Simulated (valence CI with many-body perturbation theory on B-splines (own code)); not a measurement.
The numbers below are computed, except where a source is named.
**Hyperfine factors and g values of Lv XXXIV**

Method: configuration interaction combined with many-body perturbation theory (CI+MBPT): five valence electrons over a frozen Dirac-Fock core [Xe] 4f14 5d10, a basis of 7 s, 7 p, 7 d, 7 f, 4 g, 2 h functions for each j, with the one-electron correlation potential Σ1, the two-electron term Σ2, the three-electron term Σ3, Breit, model QED; selected CI, second order for the rest (own B-spline code, finite nucleus).

No measured spectrum was set against this ion. As an estimate, large intervals hold to a few tenths of a per cent, small ones and those within an open d or f shell to about a per cent. Among the levels kept, up to 1000 cm⁻¹ of a level comes from second order outside the variational space, and about a tenth of that is noise between levels of different J, which matters for small intervals. The start configuration was taken from a lighter ion of the sequence.

A/g_I is the dipole constant over the nuclear g factor μ/I (μ in nuclear magnetons, uniformly magnetised nucleus), B/Q the quadrupole constant per barn. Both hold the static response of the core; the bare values leave it out. Large factors of s and p1/2 electrons are usually good to 5 to 10 %; those of open d and f shells near neutrality can be off by tens of per cent, and small factors of p3/2, d and f electrons come from cancelling terms and can be off by a factor of two or in sign, in half-filled shells by more. B is blank for J = 1/2, where it vanishes, and for nearly pure S terms. Energies count from the lowest level.

Levels are named by their leading jj configuration (3d3/2^4 stands for four electrons in 3d with j = 3/2), which in mixed levels can hold well under half, so a name can repeat and another be missing. Letters in brackets count levels of one name in rising energy.

| Level | E (cm⁻¹) | g | A/g_I (MHz) | A/g_I bare | B/Q (MHz/b) | B/Q bare |
| --- | --- | --- | --- | --- | --- | --- |
| (5f5/2^5) J=5/2 | 0.0 | 0.750 | 8900 | 7380 | -9320 | -7090 |
| (5f5/2^4 5f7/2) J=7/2 [a] | 69917 | 0.974 | 4900 | 5200 | -7680 | -5910 |
| (5f5/2^4 5f7/2) J=5/2 [a] | 75330 | 0.916 | 5850 | 6100 | -5770 | -4060 |
| (5f5/2^4 5f7/2) J=3/2 [a] | 78856 | 0.845 | 6910 | 7130 | -2970 | -1920 |
| (5f5/2^4 5f7/2) J=1/2 | 86613 | -0.082 | 23400 | 15800 |  |  |
| (5f5/2^4 6s) J=7/2 | 91663 | 0.609 | -298000 | -285000 | -6390 | -4860 |
| (5f5/2^4 5f7/2) J=15/2 | 92995 | 0.992 | 4470 | 5480 | 2960 | 1320 |
| (5f5/2^4 5f7/2) J=9/2 [a] | 93466 | 1.007 | 4220 | 5210 | -3600 | -2960 |
| (5f5/2^4 5f7/2) J=11/2 [a] | 99552 | 1.003 | 4230 | 5340 | -412 | -680 |
| (5f5/2^4 5f7/2) J=13/2 | 102950 | 0.994 | 4400 | 5450 | -168 | -716 |
| (5f5/2^4 6s) J=9/2 | 106310 | 0.942 | 286000 | 273000 | -7180 | -5500 |
| (5f5/2^4 5f7/2) J=7/2 [b] | 106760 | 1.078 | 2970 | 4690 | 608 | 317 |
| (5f5/2^4 5f7/2) J=9/2 [b] | 117360 | 1.085 | 2790 | 4750 | 6800 | 4750 |
| (5f5/2^4 6s) J=3/2 | 118180 | 0.583 | -528000 | -503000 | 4460 | 3490 |
| (5f5/2^4 6s) J=5/2 | 123670 | 1.142 | 532000 | 509000 | 5930 | 4630 |
| (5f5/2^4 5f7/2) J=5/2 [b] | 123690 | 1.256 | 0.212 | 3450 | 1580 | 871 |
| (5f5/2^4 5f7/2) J=11/2 [b] | 129610 | 1.107 | 2510 | 4840 | 12800 | 8930 |
| (5f5/2^4 5f7/2) J=3/2 [b] | 132710 | 1.513 | -5050 | 139 | 5510 | 3780 |
| (5f5/2^3 5f7/2^2) J=9/2 [a] | 155460 | 1.028 | 3960 | 4490 | -6010 | -4550 |
| (5f5/2^3 5f7/2^2) J=5/2 [a] | 158500 | 0.915 | 5820 | 6170 | -6510 | -4690 |
| (5f5/2^3 5f7/2^2) J=3/2 [a] | 164170 | 0.756 | 8530 | 7170 | 245 | 25.9 |
| (5f5/2^3 5f7/2^2) J=15/2 [a] | 165000 | 1.062 | 3220 | 4830 | -1010 | -1420 |
| (5f5/2^3 5f7/2^2) J=11/2 [a] | 165010 | 1.044 | 3580 | 4640 | -4270 | -3320 |
| (5f5/2^3 5f7/2^2) J=7/2 [a] | 165290 | 1.049 | 3640 | 4230 | 82.2 | 72.1 |
| (5f5/2^3 5f7/2^2) J=1/2 [a] | 166690 | 0.218 | 17800 | 15300 |  |  |
| (5f5/2^3 5f7/2^2) J=13/2 [a] | 168750 | 1.053 | 3400 | 4780 | -2970 | -2550 |
| (5f5/2^4 6s) J=1/2 | 169220 | 2.407 | 2630000 | 2510000 |  |  |
| (5f5/2^3 5f7/2 6s) J=11/2 [a] | 170090 | 1.044 | 173000 | 166000 | -3980 | -3230 |
| (5f5/2^3 5f7/2 6s) J=9/2 [a] | 170470 | 0.918 | -106000 | -100000 | -4560 | -3550 |
| (5f5/2^4 5f7/2) J=7/2 [c] | 171900 | 1.270 | -505 | 3260 | 12900 | 8920 |
| (5f5/2^3 5f7/2^2) J=17/2 [a] | 173050 | 1.020 | 3990 | 5030 | 6380 | 4230 |
| (5f5/2^3 5f7/2^2) J=5/2 [b] | 176100 | 1.155 | 1870 | 3360 | 823 | 698 |
| (5f5/2^3 5f7/2^2) J=7/2 [b] | 178140 | 1.001 | 4240 | 5570 | -900 | -693 |
| (5f5/2^3 5f7/2 6s) J=1/2 [a] | 178630 | -0.372 | -902000 | -863000 |  |  |
| (5f5/2^3 5f7/2^2) J=9/2 [b] | 179720 | 1.090 | 2820 | 4260 | 5640 | 3850 |
| (5f5/2^3 5f7/2 6s) J=7/2 [a] | 180710 | 0.923 | -152000 | -143000 | -6590 | -4910 |
| (5f5/2^3 5f7/2^2) J=3/2 [b] | 183990 | 1.578 | -5780 | -2010 | 4160 | 2910 |
| (5f5/2^3 5f7/2^2) J=15/2 [b] | 184690 | 1.007 | 4230 | 5150 | 1310 | 878 |
| (5f5/2^3 5f7/2^2) J=9/2 [c] | 184770 | 1.031 | 3810 | 5020 | -415 | -381 |
| (5f5/2^3 5f7/2 6s) J=3/2 [a] | 185050 | 0.773 | 43400 | 41500 | -4200 | -2970 |

Run time: the run behind this took 40 min of wall time on one thread of Arm Neoverse N1. The host was shared with other jobs, which can slow a run.
